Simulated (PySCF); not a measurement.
PySCF input file for SeHF, SMILES [SeH]F, r2SCAN/def2-TZVPD. Geometry: B3LYP-D3(BJ)/def2-TZVP.

```python
import numpy as np
from pyscf import gto, scf, dft, lo
from pyscf.data import radii
from pyscf.prop.polarizability import rks as pol

mol = gto.M(
    atom='''
    Se    0.04563844   -0.35849256    0.00000000
    H    -1.42355717   -0.51785976    0.00000000
    F    -0.01423886    1.41184521    0.00000000
    ''',
    basis='def2-TZVPD',
    charge=0,
    spin=0,
    symmetry=True,
    max_memory=1600,
    verbose=4,
)
mf = dft.RKS(mol, xc='r2scan').density_fit(auxbasis='def2-universal-jkfit')
mf.grids.level = 4
mf.conv_tol = 1e-10
mf.max_cycle = 100
mf.kernel()
mf.analyze()

# [left out here: the lines that compute and print the populations, bond orders and multipoles]
```

It prints:

```
PySCF version 2.14.0

[INPUT] verbose = 4
[INPUT] num. atoms = 3
[INPUT] num. electrons = 44
[INPUT] charge = 0
[INPUT] spin (= nelec alpha-beta = 2S) = 0
[INPUT] symmetry True subgroup None
[INPUT] Mole.unit = angstrom
[INPUT] Symbol           X                Y                Z      unit          X                Y                Z       unit  Magmom
[INPUT]  1 Se     0.045638440000  -0.358492560000   0.000000000000 AA    0.086244152352  -0.677452756094   0.000000000000 Bohr   0.0
[INPUT]  2 H     -1.423557170000  -0.517859760000   0.000000000000 AA   -2.690133173961  -0.978613117333   0.000000000000 Bohr   0.0
[INPUT]  3 F     -0.014238860000   1.411845210000   0.000000000000 AA   -0.026907545726   2.668000777179   0.000000000000 Bohr   0.0

nuclear repulsion = 105.582998453371
point group symmetry = Cs
symmetry origin: [2.14741605e-09 3.86534885e-09 0.00000000e+00]
symmetry axis x: [1.00000000e+00 1.10553215e-09 0.00000000e+00]
symmetry axis y: [-1.10553215e-09  1.00000000e+00  0.00000000e+00]
symmetry axis z: [0. 0. 1.]
num. orbitals of irrep A' = 72
num. orbitals of irrep A" = 34
number of shells = 38
number of NR pGTOs = 178
number of NR cGTOs = 106
basis = def2-TZVPD
ecp = {}


[settings echo left out]
init E= -2501.15208264132
HOMO (A") = -0.25052310207704  LUMO (A') = -0.137826594902222  gap/eV = 3.06663
cycle= 1 E= -2501.90337167016  delta_E= -0.751  |g|= 0.629  |ddm|= 1.46
HOMO (A") = -0.182948518374081  LUMO (A') = -0.0888957102865916  gap/eV = 2.55931
cycle= 2 E= -2501.56329526505  delta_E= 0.34  |g|= 1.52  |ddm|= 0.982
HOMO (A") = -0.226062275578633  LUMO (A') = -0.117866782572186  gap/eV = 2.94415
cycle= 3 E= -2501.9545445844  delta_E= -0.391  |g|= 0.16  |ddm|= 0.775
HOMO (A") = -0.227172895149405  LUMO (A') = -0.114829270625663  gap/eV = 3.05703
cycle= 4 E= -2501.95856084198  delta_E= -0.00402  |g|= 0.0379  |ddm|= 0.107
HOMO (A") = -0.230390942045542  LUMO (A') = -0.117435357031169  gap/eV = 3.07368
cycle= 5 E= -2501.95872744154  delta_E= -0.000167  |g|= 0.00943  |ddm|= 0.0219
HOMO (A") = -0.228965439194051  LUMO (A') = -0.11633334970567  gap/eV = 3.06488
cycle= 6 E= -2501.95874602162  delta_E= -1.86e-05  |g|= 0.00238  |ddm|= 0.00889
HOMO (A") = -0.229133123500946  LUMO (A') = -0.116528994212366  gap/eV = 3.06411
cycle= 7 E= -2501.95874747535  delta_E= -1.45e-06  |g|= 0.000547  |ddm|= 0.00229
HOMO (A") = -0.22918220721829  LUMO (A') = -0.116573691514454  gap/eV = 3.06423
cycle= 8 E= -2501.95874757087  delta_E= -9.55e-08  |g|= 6.69e-05  |ddm|= 0.000519
HOMO (A") = -0.229183700259124  LUMO (A') = -0.116571149198975  gap/eV = 3.06434
cycle= 9 E= -2501.95874757174  delta_E= -8.64e-10  |g|= 1.43e-05  |ddm|= 5e-05
HOMO (A") = -0.229183858947961  LUMO (A') = -0.116571132789907  gap/eV = 3.06435
cycle= 10 E= -2501.95874757179  delta_E= -5.14e-11  |g|= 3.41e-06  |ddm|= 1.64e-05
HOMO (A") = -0.22918370877982  LUMO (A') = -0.116570954721738  gap/eV = 3.06435
Extra cycle  E= -2501.95874757178  delta_E= 4.09e-12  |g|= 3.6e-06  |ddm|= 6.64e-06
converged SCF energy = -2501.95874757178
**** SCF Summaries ****
Total Energy =                       -2501.958747571783078
Nuclear Repulsion Energy =             105.582998453371459
One-electron Energy =                -3693.141603105490958
Two-electron Energy =                 1085.599857080336506
Two-electron Coulomb Energy =         1183.520654645384184
DFT Exchange-Correlation Energy =      -97.920797565047636
HOMO-LUMO gap [eV] =                     3.064349121449794
Wave-function symmetry = A'
occupancy for each irrep:     A'   A"
                              16    6
**** MO energy ****
MO #1 (A' #1), energy= -453.33572545146 occ= 2
MO #2 (A' #2), energy= -57.9346496682161 occ= 2
MO #3 (A' #3), energy= -51.9555223841801 occ= 2
MO #4 (A' #4), energy= -51.9524657564347 occ= 2
MO #5 (A" #1), energy= -51.9494232996373 occ= 2
MO #6 (A' #5), energy= -24.4950985824955 occ= 2
MO #7 (A' #6), energy= -7.81260651795968 occ= 2
MO #8 (A' #7), energy= -5.74097234609979 occ= 2
MO #9 (A' #8), energy= -5.73022941450352 occ= 2
MO #10 (A" #2), energy= -5.71897511139786 occ= 2
MO #11 (A' #9), energy= -2.07795857252502 occ= 2
MO #12 (A' #10), energy= -2.07605240666495 occ= 2
MO #13 (A" #3), energy= -2.0675466455138 occ= 2
MO #14 (A" #4), energy= -2.05973677405966 occ= 2
MO #15 (A' #11), energy= -2.05876439853983 occ= 2
MO #16 (A' #12), energy= -1.14407225874748 occ= 2
MO #17 (A' #13), energy= -0.684549627086405 occ= 2
MO #18 (A' #14), energy= -0.459733932521807 occ= 2
MO #19 (A' #15), energy= -0.413689401027985 occ= 2
MO #20 (A" #5), energy= -0.396690252548227 occ= 2
MO #21 (A' #16), energy= -0.337260759251457 occ= 2
MO #22 (A" #6), energy= -0.22918370877982 occ= 2
MO #23 (A' #17), energy= -0.116570954721738 occ= 0
MO #24 (A' #18), energy= -0.0204129334970702 occ= 0
MO #25 (A' #19), energy= 0.0465024300003269 occ= 0
MO #26 (A' #20), energy= 0.0509329639928956 occ= 0
MO #27 (A' #21), energy= 0.0582283939769299 occ= 0
MO #28 (A" #7), energy= 0.0662021427977173 occ= 0
MO #29 (A" #8), energy= 0.109022185464333 occ= 0
MO #30 (A' #22), energy= 0.121106089980047 occ= 0
MO #31 (A' #23), energy= 0.12590689535965 occ= 0
MO #32 (A" #9), energy= 0.14324589034738 occ= 0
MO #33 (A' #24), energy= 0.178635730683326 occ= 0
MO #34 (A' #25), energy= 0.192316477485057 occ= 0
MO #35 (A" #10), energy= 0.198969464266337 occ= 0
MO #36 (A' #26), energy= 0.211813137097284 occ= 0
MO #37 (A' #27), energy= 0.245212469651933 occ= 0
MO #38 (A' #28), energy= 0.255658560789397 occ= 0
MO #39 (A" #11), energy= 0.280090939100964 occ= 0
MO #40 (A' #29), energy= 0.313358545308155 occ= 0
MO #41 (A" #12), energy= 0.349192316565569 occ= 0
MO #42 (A' #30), energy= 0.355457822761784 occ= 0
MO #43 (A" #13), energy= 0.388501017270922 occ= 0
MO #44 (A' #31), energy= 0.403849948454721 occ= 0
MO #45 (A' #32), energy= 0.405948714706782 occ= 0
MO #46 (A" #14), energy= 0.417442801057687 occ= 0
MO #47 (A' #33), energy= 0.420760209190363 occ= 0
MO #48 (A' #34), energy= 0.528170631607665 occ= 0
MO #49 (A" #15), energy= 0.535712971786133 occ= 0
MO #50 (A' #35), energy= 0.577819392944726 occ= 0
MO #51 (A' #36), energy= 0.630485225307874 occ= 0
MO #52 (A" #16), energy= 0.677988377440593 occ= 0
MO #53 (A' #37), energy= 0.680505875256091 occ= 0
MO #54 (A' #38), energy= 0.695058905363805 occ= 0
MO #55 (A" #17), energy= 0.823603461404698 occ= 0
MO #56 (A' #39), energy= 0.837179371154726 occ= 0
MO #57 (A' #40), energy= 0.917933058865728 occ= 0
MO #58 (A' #41), energy= 1.06002726514827 occ= 0
MO #59 (A' #42), energy= 1.20965379597037 occ= 0
MO #60 (A" #18), energy= 1.2148558574267 occ= 0
MO #61 (A' #43), energy= 1.23211250885354 occ= 0
MO #62 (A' #44), energy= 1.25764048349292 occ= 0
MO #63 (A" #19), energy= 1.27931602145486 occ= 0
MO #64 (A' #45), energy= 1.28822121260948 occ= 0
MO #65 (A" #20), energy= 1.28883711892412 occ= 0
MO #66 (A' #46), energy= 1.30777437052476 occ= 0
MO #67 (A" #21), energy= 1.36416226325636 occ= 0
MO #68 (A' #47), energy= 1.43672642801728 occ= 0
MO #69 (A" #22), energy= 1.47491689662103 occ= 0
MO #70 (A' #48), energy= 1.53322737970309 occ= 0
MO #71 (A' #49), energy= 1.57013071615901 occ= 0
MO #72 (A" #23), energy= 1.60274878524569 occ= 0
MO #73 (A' #50), energy= 1.66570726980523 occ= 0
MO #74 (A' #51), energy= 1.95108331971795 occ= 0
MO #75 (A" #24), energy= 1.95160985588694 occ= 0
MO #76 (A' #52), energy= 2.01775034174671 occ= 0
MO #77 (A" #25), energy= 2.24458231073586 occ= 0
MO #78 (A' #53), energy= 2.26991813366599 occ= 0
MO #79 (A' #54), energy= 2.38715457798277 occ= 0
MO #80 (A" #26), energy= 2.40473063296442 occ= 0
MO #81 (A' #55), energy= 2.58380004410481 occ= 0
MO #82 (A' #56), energy= 2.87155228109101 occ= 0
MO #83 (A' #57), energy= 2.92683574297369 occ= 0
MO #84 (A" #27), energy= 3.31027301267704 occ= 0
MO #85 (A' #58), energy= 3.31994590788128 occ= 0
MO #86 (A" #28), energy= 3.59409402665176 occ= 0
MO #87 (A' #59), energy= 3.61774055126977 occ= 0
MO #88 (A' #60), energy= 3.66406300578681 occ= 0
MO #89 (A" #29), energy= 3.67928767871937 occ= 0
MO #90 (A' #61), energy= 3.69752693725836 occ= 0
MO #91 (A' #62), energy= 4.07289646277836 occ= 0
MO #92 (A' #63), energy= 4.38781579030546 occ= 0
MO #93 (A' #64), energy= 6.6382559359625 occ= 0
MO #94 (A" #30), energy= 6.95695441756484 occ= 0
MO #95 (A' #65), energy= 6.96348725017094 occ= 0
MO #96 (A" #31), energy= 6.96511437405224 occ= 0
MO #97 (A' #66), energy= 6.96586607727175 occ= 0
MO #98 (A" #32), energy= 7.07400752183199 occ= 0
MO #99 (A' #67), energy= 7.08065017921644 occ= 0
MO #100 (A' #68), energy= 7.26147441821522 occ= 0
MO #101 (A" #33), energy= 8.51080711712455 occ= 0
MO #102 (A' #69), energy= 8.52978388017908 occ= 0
MO #103 (A" #34), energy= 8.60881906166889 occ= 0
MO #104 (A' #70), energy= 8.61842246460542 occ= 0
MO #105 (A' #71), energy= 9.06183670528842 occ= 0
MO #106 (A' #72), energy= 57.05846680635 occ= 0
 ** Mulliken pop on meta-lowdin orthogonal AOs  **
 ** Mulliken pop  **
pop of  0 Se 1s           1.99997
pop of  0 Se 2s           1.99962
pop of  0 Se 3s           1.99884
pop of  0 Se 4s           1.80667
pop of  0 Se 5s           0.00546
pop of  0 Se 6s           0.00109
pop of  0 Se 7s           0.00056
pop of  0 Se 2px          1.99998
pop of  0 Se 2py          1.99998
pop of  0 Se 2pz          1.99998
pop of  0 Se 3px          1.99982
pop of  0 Se 3py          1.99976
pop of  0 Se 3pz          1.99987
pop of  0 Se 4px          1.20139
pop of  0 Se 4py          0.56479
pop of  0 Se 4pz          1.99086
pop of  0 Se 5px          0.01218
pop of  0 Se 5py          0.00966
pop of  0 Se 5pz          0.00202
pop of  0 Se 6px          0.00029
pop of  0 Se 6py          0.00161
pop of  0 Se 6pz          0.00015
pop of  0 Se 7px          0.00011
pop of  0 Se 7py          0.00004
pop of  0 Se 7pz          0.00012
pop of  0 Se 3dxy         1.99982
pop of  0 Se 3dyz         1.99985
pop of  0 Se 3dz^2        1.99982
pop of  0 Se 3dxz         1.99983
pop of  0 Se 3dx2-y2      1.99974
pop of  0 Se 4dxy         0.00793
pop of  0 Se 4dyz         0.00820
pop of  0 Se 4dz^2        0.00422
pop of  0 Se 4dxz         0.00202
pop of  0 Se 4dx2-y2      0.00754
pop of  0 Se 5dxy         0.00006
pop of  0 Se 5dyz         0.00056
pop of  0 Se 5dz^2        0.00015
pop of  0 Se 5dxz         0.00014
pop of  0 Se 5dx2-y2      0.00089
pop of  0 Se 6dxy         0.00003
pop of  0 Se 6dyz         0.00020
pop of  0 Se 6dz^2        0.00010
pop of  0 Se 6dxz         0.00001
pop of  0 Se 6dx2-y2      0.00014
pop of  0 Se 7dxy         0.00001
pop of  0 Se 7dyz         0.00003
pop of  0 Se 7dz^2        0.00002
pop of  0 Se 7dxz         0.00001
pop of  0 Se 7dx2-y2      0.00004
pop of  0 Se 4f-3         0.00058
pop of  0 Se 4f-2         0.00003
pop of  0 Se 4f-1         0.00043
pop of  0 Se 4f+0         0.00068
pop of  0 Se 4f+1         0.00055
pop of  0 Se 4f+2         0.00073
pop of  0 Se 4f+3         0.00112
pop of  1 H 1s            0.91284
pop of  1 H 2s            0.00972
pop of  1 H 3s            0.00075
pop of  1 H 2px           0.00344
pop of  1 H 2py           0.00067
pop of  1 H 2pz           0.00220
pop of  1 H 3px           0.00076
pop of  1 H 3py           0.00107
pop of  1 H 3pz           0.00016
pop of  2 F 1s            1.99996
pop of  2 F 2s            1.91975
pop of  2 F 3s            0.00317
pop of  2 F 4s            0.00122
pop of  2 F 5s            0.00067
pop of  2 F 6s            0.00033
pop of  2 F 2px           1.96529
pop of  2 F 2py           1.53899
pop of  2 F 2pz           1.98488
pop of  2 F 3px           0.00398
pop of  2 F 3py           0.00042
pop of  2 F 3pz           0.00352
pop of  2 F 4px           0.00110
pop of  2 F 4py           0.00083
pop of  2 F 4pz           0.00067
pop of  2 F 5px           0.00095
pop of  2 F 5py           0.00023
pop of  2 F 5pz           0.00090
pop of  2 F 3dxy          0.00173
pop of  2 F 3dyz          0.00168
pop of  2 F 3dz^2         0.00109
pop of  2 F 3dxz          0.00000
pop of  2 F 3dx2-y2       0.00295
pop of  2 F 4dxy          0.00064
pop of  2 F 4dyz          0.00054
pop of  2 F 4dz^2         0.00054
pop of  2 F 4dxz          0.00001
pop of  2 F 4dx2-y2       0.00109
pop of  2 F 5dxy          0.00015
pop of  2 F 5dyz          0.00007
pop of  2 F 5dz^2         0.00026
pop of  2 F 5dxz          0.00003
pop of  2 F 5dx2-y2       0.00019
pop of  2 F 4f-3          0.00008
pop of  2 F 4f-2          0.00000
pop of  2 F 4f-1          0.00005
pop of  2 F 4f+0          0.00002
pop of  2 F 4f+1          0.00000
pop of  2 F 4f+2          0.00003
pop of  2 F 4f+3          0.00004
 [note: PySCF takes these on meta-Lowdin orbitals]
 ** Mulliken atomic charges  **
charge of    0Se =      0.36967
charge of    1H =      0.06839
charge of    2F =     -0.43807
Dipole moment(X, Y, Z, Debye): -0.58175, -1.61736,  0.00000
Mulliken charges [ 0.1084  0.1807 -0.289 ] spin [0. 0. 0.]
lowdin charges [ 0.7903 -0.1754 -0.6149] spin [0. 0. 0.]
meta_lowdin charges [ 0.3697  0.0684 -0.4381] spin [0. 0. 0.]
IAO charges [ 0.3976  0.0645 -0.462 ] spin [0. 0. 0.]
bond order Se1-H2: Mayer 0.912, Wiberg (Lowdin) 1.367
bond order Se1-F3: Mayer 0.876, Wiberg (Lowdin) 2.194
bond order H2-F3: Mayer 0.010, Wiberg (Lowdin) 0.221
dipole / D [-0.5818 -1.6174  0.    ] traceless quadrupole (Buckingham) / D A [[ 3.29    0.9822  0.    ]
 [ 0.9822 -0.5468  0.    ]
 [ 0.      0.     -2.7433]]
ESP charges [ 0.0478  0.1211 -0.1689]
Isotropic polarizability 30.5297521503
Polarizability anisotropy 1.25501556346
 [note: both in bohr^3. PySCF takes this anisotropy from the diagonal elements alone (30.23, 31.36, 30.01); it leaves out the xy element, 0.83, so the true, rotation-invariant anisotropy is larger]
```

The calculation finished and met its thresholds.
